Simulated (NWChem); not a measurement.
```tsv
	SMILES	formula	geometry optimised at
A	O[SiH](O)F	SiH3O2F	PBE-D3(BJ)/def2-SVP
B	[F][Ti](=[O])[F]	TiOF2	PBE0/def2-SVP
C	CN[SiH2]C	C2H9NSi	B3LYP/6-31G* (spherical d)
D	[CH](=C)[Al]([Cl])[NH2]	C2H5AlClN	PBE0/def2-SVP
```

Task: Rank by dipole moment, lowest first, as NWChem gives it at TPSS/STO-3G. Flexible species stand in one conformer each, which need not be the lowest.

Result: C (0.49 D), A (1.26 D), B (2.57 D), D (3.22 D)
